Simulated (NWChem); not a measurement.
```
            SMILES    formula  geometry optimised at
-  ---------------  ---------  ---------------------
A  O=C(O)[SiH](F)F  CH2F2O2Si          PBE0/def2-SVP
B    C1C=C[SiH2]O1    C3H6OSi          PBE0/def2-SVP
C   C(C(F)F)[SiH3]   C2H6F2Si          PBE0/def2-SVP
D    F[Si]1(F)OCO1  CH2F2O2Si          PBE0/def2-SVP
```

Problem. Rank by solvation free energy in water, lowest first, as NWChem gives it at PBE0/def2-SVP with SMD on gas-phase geometries. Flexible species stand in one conformer each, which need not be the lowest.

Solution. A (-4.5 kcal/mol), D (-3.2 kcal/mol), B (-1.1 kcal/mol), C (0.1 kcal/mol)
